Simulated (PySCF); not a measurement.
C₂H₆F₂S₂Si, singlet, at a GFN2-xTB geometry.

PySCF was given this input:
```python
from pyscf import gto, scf, mcscf
import numpy

mol = gto.Mole()
mol.atom = '''
    C    -2.03357723    0.68126838    1.47676450
    S    -1.22564523    1.38417532   -0.00509197
    Si   -0.08572999   -0.30169794   -0.61311892
    F     0.58733181    0.07493076   -2.00912401
    F    -1.00627818   -1.54927195   -0.98707304
    S     1.33749923   -0.99054266    0.80504316
    C     2.37218030    0.51033154    0.94483790
    H    -2.70490236   -0.11671604    1.17746455
    H    -2.59504723    1.48980503    1.93201860
    H    -1.28380135    0.31059022    2.16851422
    H     1.75853899    1.36008966    1.22668774
    H     2.86932569    0.69534877   -0.00155109
    H     3.10534087    0.30600225    1.71747074
'''
mol.basis = 'sto-3g'
mol.verbose = 3
mol.build()

mf = scf.RHF(mol)
mf.kernel()
mc = mcscf.CASSCF(mf, 8, 6)
mc.fix_spin_(ss=0.0)
mc.kernel()
occ = numpy.linalg.eigvalsh(mc.fcisolver.make_rdm1(mc.ci, mc.ncas, mc.nelecas))[::-1]
ss = mc.fcisolver.spin_square(mc.ci, mc.ncas, mc.nelecas)[0]
print('natural occupations', occ.round(4), ' <S^2>', round(ss, 4))
```

Q: What is the computed number of basis functions (CASSCF(6,8)/STO-3G in PySCF)?

A: 53

Q: Predict the SCF-reference HOMO-LUMO gap from CASSCF(6,8)/STO-3G.

A: 16.25 eV

Q: What is the computed nuclear repulsion energy (CASSCF(6,8)/STO-3G)?

A: 580.6900 Eh

Q: What is the computed total energy (CASSCF(6,8)/STO-3G)?

A: -1346.4889 Eh

Q: What SCF-reference Mulliken (on the basis functions themselves) charges in atom order does CASSCF(6,8)/STO-3G give?

A: C1 -0.27, S2 -0.06, Si3 0.90, F4 -0.33, F5 -0.33, S6 -0.06, C7 -0.27, H8 0.07, H9 0.08, H10 0.07, H11 0.07, H12 0.07, H13 0.08

Q: Estimate the SCF-reference dipole moment that CASSCF(6,8)/STO-3G returns for this input.

A: 1.56 D

Q: Roughly what does it cost on one core?

A: about 10 core-seconds (a rough figure).
